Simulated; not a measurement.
Species: As. Configuration: [Ar] 3d10 4s2 4p3.

All-electron calculation, non-relativistic Kohn-Sham, TASK exchange with Perdew-Wang LDA correlation, spin-polarised, spherical densities, point nucleus; open shells are filled with parallel spins first; meta-GGA in the generalised Kohn-Sham scheme. Program: a radial shooting solver on a logarithmic mesh with Libxc functionals.

Energy parts (hartree):
| part | energy |
|---|---|
| total | -2235.16061 |
| kinetic | 2233.08255 |
| electron-nucleus | -5348.25787 |
| Hartree | 962.40700 |
| exchange-correlation | -82.39229 |

Orbitals (lengths in bohr, moments of r in powers of bohr; r(max) is where P^2 peaks; r(90%) holds 90 % of the orbital's charge):
orbital  occ.  eigenvalue (hartree)   r(max)  r(90%)
1s up       1             -425.2516  0.03063  0.0827
1s down     1             -425.2449  0.03063  0.0827
2s up       1             -53.71754   0.1738   0.320
2s down     1             -53.71615   0.1738   0.320
2p up       3             -48.00426   0.1379   0.292
2p down     3             -47.99906   0.1379   0.292
3s up       1              -6.98780   0.5317   0.912
3s down     1              -6.98518   0.5319   0.912
3p up       3              -5.03286   0.5256   0.955
3p down     3              -5.02865   0.5258   0.954
3d up       5              -1.58566   0.4776    1.13
3d down     5              -1.57309   0.4774    1.11
4s up       1              -0.59721    1.669    3.01
4s down     1              -0.46490    1.661    3.03
4p up       3              -0.24377    1.985    3.76

The highest occupied level is 4p up at -6.633 eV. The density falls to 0.001 e/bohr^3 at r = 4.31 bohr.

Empty levels of this run are not shown, since the potential may be unsettled where no density lies.

Timing: the calculation behind this took 0.19 s on one thread (processor not recorded).
